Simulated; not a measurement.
Species: Pb II. Configuration: [Hg] 6p1 (the NIST ground configuration). All-electron calculation, scalar-relativistic Kohn-Sham, MS2 meta-GGA, spin-polarised, spherical densities, finite nucleus; open shells are filled with parallel spins first (spin-orbit coupling, left out, can overturn this in heavy ions); meta-GGA in the generalised Kohn-Sham scheme; Fermi nuclear charge, rms radius 5.5012 fm. Program: a radial shooting solver on a logarithmic mesh with Libxc functionals.

Radial electron density D(r) = 4 pi r^2 rho(r):

r (bohr),D(r) (e/bohr),spin D(r)
0.0007171,7.604,-0.0000147
0.0008483,9.750,-0.0000186
0.0009955,12.31,-0.0000232
0.001178,15.64,-0.0000291
0.001382,19.54,-0.0000356
0.001635,24.54,-0.0000433
0.001918,30.26,-0.0000513
0.002269,37.36,-0.0000595
0.002663,45.23,-0.0000660
0.00315,54.60,-0.0000689
0.003697,64.43,-0.0000641
0.004373,75.40,-0.0000444
0.005132,85.95,-0.00000190
0.006022,95.95,0.0000780
0.007124,104.9,0.000225
0.00836,111.2,0.000453
0.00989,114.5,0.000828
0.01161,114.2,0.00136
0.01373,110.8,0.00215
0.01611,106.0,0.00315
0.01906,102.0,0.00445
0.02236,102.2,0.00580
0.02646,108.8,0.00709
0.03105,121.5,0.00779
0.03673,138.2,0.00742
0.0431,151.3,0.00561
0.05058,155.6,0.00244
0.05983,147.9,-0.00135
0.07021,133.7,-0.00350
0.08305,122.4,-0.00209
0.09746,124.0,0.00312
0.1153,136.7,0.00970
0.1353,145.8,0.0119
0.16,137.1,0.00702
0.1878,112.2,-0.0000107
0.2222,87.71,0.000161
0.2607,82.48,0.0105
0.306,91.92,0.0202
0.3619,97.62,0.0150
0.4247,85.83,0.000196
0.5024,61.33,0.000884
0.5896,40.87,0.0292
0.6975,29.85,0.0610
0.8185,25.98,0.0533
0.9682,22.61,0.000930
1.136,17.77,-0.0395
1.344,12.18,-0.00169
1.577,7.897,0.121
1.866,4.877,0.287
2.19,3.050,0.411
2.57,1.852,0.447
3.04,1.022,0.385
3.567,0.5231,0.270
4.22,0.2246,0.148
4.952,0.08561,0.0669
5.858,0.02536,0.0223
6.874,0.006212,0.00584
8.131,0.001023,0.000997
9.542,0.0001263,0.000125

D(r) has 4 maxima, at r = 0.0105, 0.0498, 0.137, 0.353 bohr, and minima at 0.0206, 0.0885, 0.251 bohr, inside which lie 1.88, 11.00, 30.04 electrons.

Time and hardware: the calculation behind this took 0.29 s on one thread of Arm Neoverse V2. The host was shared, so the time is rough.
